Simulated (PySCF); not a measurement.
Isotope clusters of molecular radical cations, worked from isotope masses and abundances (centroid m/z, relative intensity):

1. 158.0690 (100.0), 159.0698 (16.5), 160.0666 (7.8), 161.0674 (0.8)
2. 92.0621 (100.0), 93.0654 (7.7)
3. 138.0593 (100.0), 139.0627 (8.8), 140.0661 (0.3)
4. 140.0444 (100.0), 141.0478 (5.5), 142.0496 (0.3)
5. 181.9888 (100.0), 182.9887 (23.4), 183.9857 (20.1), 184.9855 (3.6), 185.9826 (1.6)
6. 102.0087 (100.0), 103.0121 (2.2)

Lines and terms under 0.3 % are left out. Candidates, as SMILES:
A. `FCC(F)(F)F`
B. `C#CC(=C)CC=C`
C. `C[Si@H]([SiH3])C[SiH2]S[SiH3]`
D. `C1=CP(C2CC2)C=CC1`
E. `CCN([SiH3])[SiH2]CCC#N`
F. `C=CO[C@@H](C)C(F)(F)F`

**Question.** Match clusters and compounds, and give each formula.

**Answer.** 
1 = E, C5H14N2Si2, monoisotopic mass of the neutral 158.0696 u; relative to that species, one 29Si gives 10.2 % at +1, one 13C gives 5.4 % at +1, one 15N gives 0.7 % at +1 and one 30Si gives 6.7 % at +2.
2 = B, C7H8, monoisotopic mass of the neutral 92.0626 u; relative to that species, one 13C gives 7.6 % at +1.
3 = D, C8H11P, monoisotopic mass of the neutral 138.0598 u; relative to that species, one 13C gives 8.7 % at +1.
4 = F, C5H7F3O, monoisotopic mass of the neutral 140.0449 u; relative to that species, one 13C gives 5.4 % at +1.
5 = C, C2H14SSi4, monoisotopic mass of the neutral 181.9893 u; relative to that species, one 29Si gives 20.3 % at +1, one 13C gives 2.2 % at +1, one 33S gives 0.8 % at +1, one 30Si gives 13.4 % at +2 and one 34S gives 4.5 % at +2.
6 = A, C2H2F4, monoisotopic mass of the neutral 102.0093 u; relative to that species, one 13C gives 2.2 % at +1.

**Question.** Weight all lines of cluster 6 by their intensities. What mean results?

**Answer.** 102.030 u over all lines, faint ones too (the ion lacks one electron, 0.0005 u); standard atomic weights give 102.030 g/mol for C2H2F4.

**Question.** Give the exact less the nominal mass of each, in mDa.

**Answer.** C2H2F4 +9.3, C7H8 +62.6, C2H14SSi4 -10.7, C8H11P +59.8, C5H14N2Si2 +69.6, C5H7F3O +44.9 (neutral, monoisotopic).

Abundances used (%; other tables differ somewhat): 12C 98.93, 13C 1.07; 14N 99.632, 15N 0.368; 28Si 92.2297, 29Si 4.6832, 30Si 3.0872; 1H 99.9885, 2H 0.0115; 16O 99.757, 17O 0.038, 18O 0.205; 32S 94.93, 33S 0.76, 34S 4.29, 36S 0.02.

A cluster can't tell isomers apart.

Masses and patterns are calculated from tabulated isotope masses and abundances.

Timing: 6 timed runs behind this (inputs of 8 to 23 atoms) took 29 s to 1.7 min of wall time each (median 64 s), on one thread of various Arm Neoverse and Intel Xeon processors (where recorded). Some hosts were shared, so the times are rough.
